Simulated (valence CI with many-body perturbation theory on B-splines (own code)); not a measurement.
At III: electric-dipole lines

Calculated by configuration interaction combined with many-body perturbation theory (CI+MBPT): five valence electrons over a frozen Dirac-Fock core [Xe] 4f14 5d10, radial functions for each j: 9 s, 9 p, 8 d, 6 f, 3 g, 1 h, with the one-electron correlation potential Σ1, the two-electron term Σ2, the three-electron term Σ3, Breit, model QED; selected CI, second order for the rest, scaled by the run's own slope (own B-spline code, finite nucleus).

No measured levels were compared; by estimate levels hold to about 250 cm⁻¹ or 0.2 % of their energy and the worst to 1 %, as in measured heavy ions of charge 2 to 7. Core correlation moves these levels by up to 10000 cm⁻¹, and in measured spectra 5 to 20 % of such shifts remained as error; rates that hang on mixing are uncertain with them. Among the levels kept, up to 1000 cm⁻¹ of a level comes from second order outside the variational space, and about a tenth of that is noise between levels of different J, which matters for small intervals.

Lines 201 to 250 of 250 in falling wavelength, among levels below 159734 cm⁻¹, chosen from the strongest by gf and those to the six lowest levels. Wavelengths and rates use the calculated energies, so an error of 200 cm⁻¹ moves a line at 868.2 Å by 0.17 % and its rate by three times that or more. Electric multipoles are in the length gauge, E1 and E2 with the static RPA response of the core. Weak lines are less certain than strong ones. Lines between different terms over intervals too small for the method are left out, as are lines whose strength nearly cancels. Where a level lies close to another of its J and parity, the split of strength between their lines is uncertain. The highest levels of a list are the least certain.

Levels are named by their leading jj configuration (3d3/2^4 stands for four electrons in 3d with j = 3/2), which in mixed levels can hold well under half, so a name can repeat and another be missing. Letters in brackets count levels of one name in rising energy.

```
λ vac (Å)                               Upper                       Lower   A (s⁻¹)  S (a.u.) with core polarisation  S without
    868.2  (6s^2 6p1/2 6p3/2 6d5/2) J=5/2 [b]  (6s^2 6p1/2 6p3/2^2) J=3/2  6.60e+09                         1.28e+01   1.50e+01
    857.0  (6s^2 6p1/2 6p3/2 6d3/2) J=3/2 [b]  (6s^2 6p1/2 6p3/2^2) J=3/2  5.58e+08                         6.94e-01   8.74e-01
    855.3        (6s 6p1/2 6p3/2^3) J=3/2 [a]  (6s^2 6p1/2 6p3/2^2) J=5/2  6.21e+08                         7.67e-01   8.79e-01
    853.4  (6s^2 6p1/2 6p3/2 6d3/2) J=3/2 [a]  (6s^2 6p1/2^2 6p3/2) J=3/2  3.51e+07                         4.31e-02   8.26e-02
    852.8             (6s^2 6p3/2^2 7s) J=3/2  (6s^2 6p1/2 6p3/2^2) J=1/2  3.01e+08                         3.68e-01   4.08e-01
    843.3     (6s^2 6p1/2 6p3/2 7s) J=3/2 [a]  (6s^2 6p1/2^2 6p3/2) J=3/2  7.49e+08                         8.87e-01   8.10e-01
    840.4  (6s^2 6p1/2 6p3/2 6d3/2) J=1/2 [b]  (6s^2 6p1/2 6p3/2^2) J=3/2  1.12e+09                         6.57e-01   8.02e-01
    838.2         (6s^2 6p1/2 6p3/2 7s) J=1/2  (6s^2 6p1/2^2 6p3/2) J=3/2  4.71e+07                         2.74e-02   2.60e-02
    835.7          (6s^2 6p3/2^2 6d3/2) J=1/2  (6s^2 6p1/2 6p3/2^2) J=1/2  3.78e+09                         2.18e+00   2.71e+00
    831.9            (6s 6p1/2 6p3/2^3) J=5/2  (6s^2 6p1/2 6p3/2^2) J=5/2  1.70e+09                         2.89e+00   3.84e+00
    824.0        (6s 6p1/2 6p3/2^3) J=3/2 [b]  (6s^2 6p1/2 6p3/2^2) J=1/2  4.48e+06                         4.94e-03   1.97e-03
    819.2  (6s^2 6p1/2 6p3/2 6d3/2) J=5/2 [a]  (6s^2 6p1/2^2 6p3/2) J=3/2  2.56e+08                         4.16e-01   4.75e-01
    813.9        (6s 6p1/2 6p3/2^3) J=3/2 [a]  (6s^2 6p1/2 6p3/2^2) J=3/2  9.18e+08                         9.77e-01   1.35e+00
    812.3     (6s^2 6p1/2 6p3/2 7s) J=3/2 [b]  (6s^2 6p1/2^2 6p3/2) J=3/2  5.10e+05                         5.40e-04   3.98e-03
    809.7         (6s^2 6p1/2 6p3/2 7s) J=5/2  (6s^2 6p1/2^2 6p3/2) J=3/2  7.64e+08                         1.20e+00   1.09e+00
    809.3  (6s^2 6p1/2 6p3/2 6d3/2) J=1/2 [a]  (6s^2 6p1/2^2 6p3/2) J=3/2  1.84e+08                         9.63e-02   1.10e-01
    808.9          (6s^2 6p1/2^2 7d3/2) J=3/2  (6s^2 6p1/2 6p3/2^2) J=5/2  1.01e+08                         1.06e-01   1.41e-01
    805.5             (6s^2 6p3/2^2 7s) J=5/2  (6s^2 6p1/2 6p3/2^2) J=5/2  6.37e+08                         9.85e-01   8.90e-01
    801.4  (6s^2 6p1/2 6p3/2 6d5/2) J=3/2 [a]  (6s^2 6p1/2^2 6p3/2) J=3/2  1.34e+08                         1.36e-01   1.79e-01
    801.1             (6s^2 6p1/2^2 8s) J=1/2  (6s^2 6p1/2 6p3/2^2) J=3/2  3.19e+07                         1.62e-02   1.69e-02
    795.8          (6s^2 6p1/2^2 7d5/2) J=5/2  (6s^2 6p1/2 6p3/2^2) J=5/2  6.11e+07                         9.12e-02   9.06e-02
    795.7     (6s^2 6p1/2 6p3/2 7s) J=3/2 [c]  (6s^2 6p1/2^2 6p3/2) J=3/2  2.22e+08                         2.20e-01   2.42e-01
    792.7            (6s 6p1/2 6p3/2^3) J=5/2  (6s^2 6p1/2 6p3/2^2) J=3/2  1.80e+09                         2.65e+00   3.11e+00
    792.5             (6s^2 6p3/2^2 7s) J=3/2  (6s^2 6p1/2 6p3/2^2) J=5/2  9.84e+07                         9.67e-02   4.50e-02
    784.2  (6s^2 6p1/2 6p3/2 6d5/2) J=5/2 [a]  (6s^2 6p1/2^2 6p3/2) J=3/2  5.00e+08                         7.14e-01   8.90e-01
    783.8          (6s^2 6p3/2^2 6d5/2) J=7/2  (6s^2 6p1/2 6p3/2^2) J=5/2  2.32e+08                         4.41e-01   5.20e-01
    771.8          (6s^2 6p1/2^2 7d3/2) J=3/2  (6s^2 6p1/2 6p3/2^2) J=3/2  8.80e+07                         7.99e-02   9.56e-02
    768.7             (6s^2 6p3/2^2 7s) J=5/2  (6s^2 6p1/2 6p3/2^2) J=3/2  6.10e+08                         8.20e-01   7.39e-01
    767.6        (6s 6p1/2 6p3/2^3) J=3/2 [b]  (6s^2 6p1/2 6p3/2^2) J=5/2  2.51e+09                         2.24e+00   3.04e+00
    759.9          (6s^2 6p1/2^2 7d5/2) J=5/2  (6s^2 6p1/2 6p3/2^2) J=3/2  1.68e+08                         2.18e-01   2.32e-01
    756.8             (6s^2 6p3/2^2 7s) J=3/2  (6s^2 6p1/2 6p3/2^2) J=3/2  1.11e+08                         9.49e-02   6.78e-02
    747.2  (6s^2 6p1/2 6p3/2 6d3/2) J=5/2 [b]  (6s^2 6p1/2^2 6p3/2) J=3/2  8.73e+09                         1.08e+01   1.28e+01
    743.3          (6s^2 6p3/2^2 6d3/2) J=1/2  (6s^2 6p1/2 6p3/2^2) J=3/2  8.92e+08                         3.62e-01   3.78e-01
    734.1        (6s 6p1/2 6p3/2^3) J=3/2 [b]  (6s^2 6p1/2 6p3/2^2) J=3/2  7.09e+09                         5.54e+00   6.95e+00
    733.7          (6s^2 6p3/2^2 6d5/2) J=1/2  (6s^2 6p1/2 6p3/2^2) J=3/2  1.12e+08                         4.35e-02   4.01e-02
    726.7      (6s^2 6p1/2 6p3/2 6d5/2) J=1/2  (6s^2 6p1/2^2 6p3/2) J=3/2  3.90e+09                         1.48e+00   1.78e+00
    723.1  (6s^2 6p1/2 6p3/2 6d5/2) J=3/2 [b]  (6s^2 6p1/2^2 6p3/2) J=3/2  4.97e+09                         3.71e+00   4.55e+00
    722.4  (6s^2 6p1/2 6p3/2 6d5/2) J=5/2 [b]  (6s^2 6p1/2^2 6p3/2) J=3/2  4.58e+08                         5.11e-01   5.37e-01
    714.6  (6s^2 6p1/2 6p3/2 6d3/2) J=3/2 [b]  (6s^2 6p1/2^2 6p3/2) J=3/2  7.35e+09                         5.30e+00   6.58e+00
    703.1  (6s^2 6p1/2 6p3/2 6d3/2) J=1/2 [b]  (6s^2 6p1/2^2 6p3/2) J=3/2  8.10e+09                         2.78e+00   3.47e+00
    684.4        (6s 6p1/2 6p3/2^3) J=3/2 [a]  (6s^2 6p1/2^2 6p3/2) J=3/2  1.84e+09                         1.17e+00   1.50e+00
    675.4             (6s^2 6p1/2^2 8s) J=1/2  (6s^2 6p1/2^2 6p3/2) J=3/2  1.56e+09                         4.74e-01   5.05e-01
    669.4            (6s 6p1/2 6p3/2^3) J=5/2  (6s^2 6p1/2^2 6p3/2) J=3/2  1.64e+08                         1.45e-01   1.87e-01
    654.4          (6s^2 6p1/2^2 7d3/2) J=3/2  (6s^2 6p1/2^2 6p3/2) J=3/2  3.67e+08                         2.03e-01   2.69e-01
    652.2             (6s^2 6p3/2^2 7s) J=5/2  (6s^2 6p1/2^2 6p3/2) J=3/2  6.17e+06                         5.07e-03   4.07e-03
    645.8          (6s^2 6p1/2^2 7d5/2) J=5/2  (6s^2 6p1/2^2 6p3/2) J=3/2  1.87e+09                         1.50e+00   1.93e+00
    643.6             (6s^2 6p3/2^2 7s) J=3/2  (6s^2 6p1/2^2 6p3/2) J=3/2  6.50e+08                         3.42e-01   4.66e-01
    633.8          (6s^2 6p3/2^2 6d3/2) J=1/2  (6s^2 6p1/2^2 6p3/2) J=3/2  2.31e+08                         5.80e-02   8.33e-02
    627.1        (6s 6p1/2 6p3/2^3) J=3/2 [b]  (6s^2 6p1/2^2 6p3/2) J=3/2  8.58e+08                         4.18e-01   5.73e-01
    626.8          (6s^2 6p3/2^2 6d5/2) J=1/2  (6s^2 6p1/2^2 6p3/2) J=3/2  8.88e+07                         2.16e-02   3.10e-02
```

Cost: the calculation behind this took 15 min (wall time) on one thread of Intel Xeon at 2.3 GHz. The host was shared, so the time is rough.
